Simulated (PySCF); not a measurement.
Rf⁶¹⁺ (rutherfordium, charge +61) across methods

[Kr] 4d7, high-spin 4F determinant. Computed with PySCF 2.14 in an even-tempered Gaussian basis (18 s from 9.5 bohr⁻², ratio 2.5; 14 p from 12 bohr⁻², ratio 2.5; 8 d from 12 bohr⁻², ratio 2.5; 4 f from 56 bohr⁻², ratio 2.7; 3 g from 85 bohr⁻², ratio 2.7), with the spin-free X2C one-electron Hamiltonian (Gaussian nucleus).

| method | E (hartree) | mean ε 4p β (eV) | mean ε 4d α (eV) | mean ε 4d β (eV) | Σ⟨r²⟩ (bohr²) | ⟨S²⟩ |
| --- | --- | --- | --- | --- | --- | --- |
| UHF | -35555.97355 | -4673.5 | -4169.1 | -4155.0 | 1.495 | 3.750 |
| LDA | -35541.57 | -4617.7 | -4122.3 | -4111.6 | 1.495 | 3.750 |
| PBE | -35564.71 | -4618.6 | -4123.2 | -4112.9 | 1.494 | 3.750 |
| r2SCAN | -35562.93 | -4624.1 | -4127.1 | -4114.9 | 1.495 | 3.750 |

Problem. Estimate the same row for PBE0.

Solution. E (hartree) = -35563.18; mean ε 4p β (eV) = -4633.0; mean ε 4d α (eV) = -4135.2; mean ε 4d β (eV) = -4124.0; Σ⟨r²⟩ (bohr²) = 1.494; ⟨S²⟩ = 3.750.

Spin-orbit coupling is strong in this species (close to jj coupling), so the high-spin LS determinant is a model state, not a physical level.
